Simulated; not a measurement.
Question: The table gives one normalised radial function P(r) = r R(r) (large component) of Ra43+ in [Kr] 4d9 (r in bohr). Method: Dirac Kohn-Sham, LB94 model potential, spin-unpolarised, spherical densities, finite nucleus; open shells fill j = l - 1/2 first; Fermi nuclear charge, rms radius 5.7211 fm; computed with a radial shooting solver on a logarithmic mesh with Libxc functionals.

| r | P |
|---|---|
| 0.00092 | 0.0000 |
| 0.00117 | 0.0001 |
| 0.001487 | 0.0002 |
| 0.00189 | 0.0003 |
| 0.002403 | 0.0006 |
| 0.003055 | 0.0012 |
| 0.003883 | 0.0024 |
| 0.004936 | 0.0046 |
| 0.006275 | 0.0090 |
| 0.007978 | 0.0173 |
| 0.01014 | 0.0328 |
| 0.01289 | 0.0614 |
| 0.01639 | 0.1126 |
| 0.02083 | 0.2012 |
| 0.0267 | 0.3545 |
| 0.03394 | 0.5890 |
| 0.04315 | 0.9313 |
| 0.05485 | 1.3847 |
| 0.06973 | 1.9073 |
| 0.08864 | 2.3920 |
| 0.1127 | 2.6751 |
| 0.1433 | 2.5998 |
| 0.1821 | 2.1225 |
| 0.2315 | 1.3936 |
| 0.2943 | 0.6999 |
| 0.3741 | 0.2529 |
| 0.4756 | 0.0606 |
| 0.6046 | 0.0086 |
| 0.7686 | 0.0006 |
| 0.9771 | 0.0000 |

Which n and l does it have? It may be an empty orbital.

Answer: n = 3, l = 2: the number of nodes gives n - l - 1 = 0, the rise at small r points to l (this Dirac orbital starts outside the nucleus as r^gamma with gamma = sqrt((l + 1)^2 - (Z/c)^2) = 2.93; the j = 5/2 orbital of l + 1 starts with the same power, but with a smaller coefficient, and then steepens), and the extent must fit the shell. The curve is that of 3d5/2; the two j differ most near the nucleus, where j = l - 1/2 has the larger amplitude, and in heavy atoms j = l - 1/2 is also the more compact. 3d5/2: eigenvalue -4997.0 eV, 0 radial nodes, <r> = 0.147 bohr, 90 % of the charge inside 0.226 bohr.

Run time: the calculation behind this needed 0.12 s on one thread (processor not recorded).
